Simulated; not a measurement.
`[CH3][GeH]([CH3])[Cl]` + H₂S → `[CH3][GeH]([SH])[Cl]` + CH₄ at 298.15 K and 1 bar (ligand exchange at a Ge–C bond).

Gas-phase electronic energies from the program, PBE0-D4/def2-TZVP geometries. CCSD(T)/CBS adds triple-zeta CCSD(T) − MP2 to the extrapolated MP2 energy (def2 sets, frozen cores). This one scheme is used for every species. For Ge outer-core shells are correlated without core-valence functions, which leaves a few kJ/mol of doubt a bond. Scalar relativity is left out up to krypton. Each species was taken in one conformer, which may not be the lowest.

| species | CCSD(T)/CBS energy (Eh) | H − E (kJ/mol) | S (J/(mol·K)) |
| --- | --- | --- | --- |
| `[CH3][GeH]([CH3])[Cl]` | -2616.27253 | 238.4 | 352.8 |
| H₂S | -398.97279 | 49.9 | 205.7 |
| `[CH3][GeH]([SH])[Cl]` | -2974.80654 | 167.7 | 358.5 |
| CH₄ | -40.46206 | 127.4 | 186.2 |

H − E and S are ideal-gas, rigid-rotor, harmonic terms from PBE0-D4/def2-TZVP, for one conformer and one mirror image of each species. 1 Eh = 2625.50 kJ/mol, R = 8.31446 J/(mol·K).

Question: By hand: ΔE, ΔH, ΔS and ΔG.

Answer: ΔE = (-2974.80654) + (-40.46206) − (-2616.27253) − (-398.97279) = -0.02328 Eh = -61.1 kJ/mol. Δ(H − E) = 167.7 + 127.4 − 238.4 − 49.9 = 6.8, so ΔH = -54.3 kJ/mol. ΔS = 358.5 + 186.2 − 352.8 − 205.7 = -13.8 J/(mol·K). ΔG = -54.3 − 298.15 × (-13.8)/1000 = -50.2 kJ/mol.

Question: By hand: the equilibrium constant, and the temperature at which ΔG would vanish if ΔH and ΔS stayed fixed.

Answer: log₁₀ K = −ΔG/(RT ln 10) = 8.8. ΔG = 0 at ΔH/ΔS = 3935 K, far beyond where these terms or the molecules hold.

The number of gas molecules stays the same, so ΔS is small and ΔH decides. A doubt of 5 kJ/mol in ΔE shifts log₁₀ K by 0.9 here. Other conformers and mirror images would add mixing entropy, several J/(mol·K) or more a flexible species. These are equilibria of isolated gas molecules and say nothing of rates. Largest T1 diagnostic: 0.010 (customary marks: 0.02 for closed shells, 0.045 for open ones).

Wall-clock times of runs on species here (3 to 11 atoms): PBE0-D4/def2-TZVP relaxation (4 runs), 0.6 to 15 s each on 2 to 4 threads, plus one NVIDIA H100 GPU for one of the runs; PBE0-D4/def2-TZVP vibrational analysis (4 runs), 1.7 s to 2.3 min each on 2 to 4 threads, plus one NVIDIA H100 GPU for one of the runs. They ran on AMD EPYC 7R13 or Arm Neoverse V2 (where recorded). Some hosts and some GPUs were shared, so the times are rough. The program was a development build.
